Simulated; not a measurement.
CH5BOZn can be A, `C[BH][Zn][OH]`, or B, `CO[BH][ZnH]`.

Program: an electronic-structure code. Geometries: PBE0-D4/def2-TZVP. ΔE: electronic, gas phase. CBS: MP2 limit from def2 TZ/QZ plus the TZ coupled-cluster correction, frozen cores. DFT in def2-TZVPP. B3LYP here is the variant with VWN-RPA as its local correlation; programs differ in this. Scalar relativity is left out up to krypton. One conformer a species, not always the lowest.

A:

```xyz
9

C     0.9911   -1.2450    0.5399
B     0.0267   -0.5948   -0.4887
Zn   -0.7664    1.2873   -0.3274
O    -1.3919    2.9458   -0.0950
H     1.6687   -1.9916    0.1161
H     1.5373   -0.5763    1.2057
H     0.2962   -1.8191    1.1816
H    -0.3294   -1.2846   -1.4074
H    -2.0323    3.2784   -0.7247
```

B:

```xyz
9

C     0.265   -1.599   -0.332
O    -0.242   -0.439    0.302
B     0.081    0.806   -0.100
Zn   -0.748    2.421    0.936
H     0.817   -2.190    0.402
H    -0.573   -2.194   -0.701
H     0.924   -1.334   -1.164
H     0.838    0.892   -1.045
H    -1.362    3.636    1.703
```

(1) Which isomer does CCSD(T)/CBS put lower? Give the gap. (An estimate is asked.)

(2) Give E(B) − E(A) in kJ/mol with BLYP-D4, r2SCAN-D4, B3LYP, MP2/def2-TZVPP, CCSD(T)/def2-SVP, PBE0-D4, CCSD/def2-TZVPP. (An estimate is asked.)

(3) Does the order hold for the free energy at 298.15 K (harmonic terms from PBE0-D4)? (Best estimate.)

Largest T1 diagnostic: 0.016.

Results:

(1) Computed: A, by 22.4 kJ/mol.

(2) Computed: BLYP-D4 9.5, r2SCAN-D4 19.5, B3LYP 9.5, MP2/def2-TZVPP 23.7, CCSD(T)/def2-SVP -22.8, PBE0-D4 11.7, CCSD/def2-TZVPP 11.9. The order is the other way round with CCSD(T)/def2-SVP.

(3) The program gave: Yes: G(B) − G(A) = +27.1 kJ/mol, for one conformer each.

At CCSD(T), def2-SVP lies −45.2 kJ/mol from the extrapolated value and def2-TZVPP −10.7 kJ/mol. Leaving LDA and LC-ωPBE aside and taking each functional with its dispersion term where it has one, the values, not all of them listed here, spread over 13.4 kJ/mol, from BHLYP-D4 to r2SCAN-D4. LDA lies −7.8 kJ/mol from PBE without D4.

Wall times of runs on species here (9 atoms): BLYP-D4/def2-TZVPP single point (2 runs), 1.2 to 1.8 s each; LC-wPBE/def2-TZVPP single point (2 runs), 1.5 to 1.9 s each; PBE0-D4/def2-TZVPP single point (2 runs), 1.6 to 2.1 s each; r2SCAN-D4/def2-TZVPP single point (2 runs), 2.1 to 3.5 s each; PBE0-D4/def2-TZVP relaxation (2 runs), 25 to 32 s each; PBE0-D4/def2-TZVP vibrational analysis (2 runs), 66 to 85 s each. They ran on 4 threads of Arm Neoverse V2 or Intel Xeon Platinum 8488C. The hosts were shared, and the program was a development build.
